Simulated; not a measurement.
Species: the ytterbium ion Yb4+. Configuration: [Xe] 4f10 6p2 (not the ground configuration).

All-electron calculation, scalar-relativistic Kohn-Sham, LDA (Slater exchange, Perdew-Wang correlation), spin-polarised, spherical densities, point nucleus; open shells are filled with parallel spins first (spin-orbit coupling, left out, can overturn this in heavy ions). Program: a radial shooting solver on a logarithmic mesh with Libxc functionals.

Energy parts (eV):
total: -382181.48
kinetic: 416488.06
electron-nucleus: -935629.00
Hartree: 144596.05
exchange-correlation: -7636.59

Orbitals (lengths in bohr, moments of r in powers of bohr; r(max) is where P^2 peaks):
| orbital | occ. | eigenvalue (eV) | r(max) |
|---|---|---|---|
| 1s up | 1 | -61276.23 | 0.01238 |
| 1s down | 1 | -61276.18 | 0.01238 |
| 2s up | 1 | -10455.80 | 0.07063 |
| 2s down | 1 | -10455.66 | 0.07063 |
| 2p up | 3 | -9228.393 | 0.05758 |
| 2p down | 3 | -9228.274 | 0.05758 |
| 3s up | 1 | -2428.431 | 0.1997 |
| 3s down | 1 | -2426.147 | 0.1996 |
| 3p up | 3 | -2058.537 | 0.1968 |
| 3p down | 3 | -2056.257 | 0.1967 |
| 3d up | 5 | -1606.989 | 0.1603 |
| 3d down | 5 | -1605.204 | 0.1602 |
| 4s up | 1 | -549.1940 | 0.4543 |
| 4s down | 1 | -544.9121 | 0.4543 |
| 4p up | 3 | -426.8437 | 0.4750 |
| 4p down | 3 | -422.6682 | 0.4750 |
| 4d up | 5 | -265.7381 | 0.4879 |
| 4d down | 5 | -261.6875 | 0.4881 |
| 4f up | 7 | -87.1053 | 0.4661 |
| 4f down | 3 | -83.2672 | 0.4674 |
| 5s up | 1 | -123.3827 | 1.023 |
| 5s down | 1 | -121.4931 | 1.028 |
| 5p up | 3 | -90.8190 | 1.141 |
| 5p down | 3 | -89.2731 | 1.147 |
| 5d up | 0 | -50.9274 | 1.416 |
| 5d down | 0 | -49.5790 | 1.422 |
| 5f up | 0 | -21.8844 | 2.585 |
| 5f down | 0 | -20.0582 | 2.561 |
| 6s up | 0 | -42.1358 | 2.316 |
| 6s down | 0 | -40.0604 | 2.300 |
| 6p up | 2 | -33.4596 | 2.674 |
| 6p down | 0 | -31.3260 | 2.677 |
| 7p up | 0 | -16.6417 | 5.045 |
| 7p down | 0 | -15.9790 | 5.202 |

The highest occupied level is 6p up at -33.460 eV. The configuration is held as typed, so some empty levels lie below it. The density falls to 0.001 e/bohr^3 at r = 4.23 bohr. Summed over all electrons, <r^2> = 43.22 bohr^2, which gives a Langevin (diamagnetic) susceptibility term of -34.2 x 10^-6 cm^3/mol. Spin moment in Bohr magnetons: 6.

Timing: the run behind this took 0.32 s of wall time on one thread of Intel Xeon Platinum 8375C. The host was shared with other jobs, which can slow a run.
